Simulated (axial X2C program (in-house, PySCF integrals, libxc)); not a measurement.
Photoelectron levels of DbN by EOM-IP-CCSD

Computed with an in-house all-electron X2C program for linear molecules (integrals from PySCF): two-component X2C with atomic mean-field Coulomb and Gaunt terms, Gaussian nuclei, basis Db dyall-cv3z, N dyall-av3z with contracted cores.

R = 1.813 Å (1.045 times 1.735 Å, the PBE0 minimum at charge 0 for the lowest determinant).

Vertical ionisation energies of DbN to the states of DbN⁺:

| Ω of DbN⁺ | vertical IE (eV) | above lowest (cm⁻¹) | ionised spinor | one-hole weight |
| --- | --- | --- | --- | --- |
| 1/2 | 9.040 | 0 | 31% Db sσ, 29% Db dσ, 19% N pσ | 0.95 |
| 1/2 | 9.731 | 5575 | 48% N pσ, 32% Db sσ, 9% Db pσ | 0.94 |
| 3/2 | 9.741 | 5658 | 55% N pπ, 37% Db dπ | 0.93 |
| 1/2 | 10.023 | 7927 | 47% N pπ, 30% Db dπ, 9% N pσ | 0.93 |

(1) Take the first Ω = 1/2 and Ω = 3/2 rows of π character: how far apart are they, and which lies lower?

This point took 35 s on 1 thread of Arm Neoverse N1, with other jobs on the host.

Reference electrons by ω block (each with its −ω partner): 1/2: 31, 3/2: 16, 5/2: 7, 7/2: 2. 18 electrons of DbN correlated (inner shells frozen), 84 natural virtual spinors (a truncated set); levels can be off by some tenths of an eV. Roots sought by Ω: (1/2: 4, 3/2: 3, 5/2: 1); rows need 60 % one-particle weight and stop where some Ω has no more roots. Missing are any skipped roots, higher Ω and states of a further excitation; these come out far too high here and may in truth be low or lowest. T1 of the reference 0.034 (Lee–Taylor). Number of frozen shells: Db 5 s, 4 p, 3 d, 2 f; N 1 s. Large amplitudes in the reference (orbital relaxation or multireference character) lower the reliability.

Answers

(1) E(3/2) − E(1/2) = 5658 − 7927 = -2269 cm⁻¹ at EOM-IP-CCSD: inverted, Ω = 3/2 lower. Splittings at this level can be off by ten to twenty per cent.
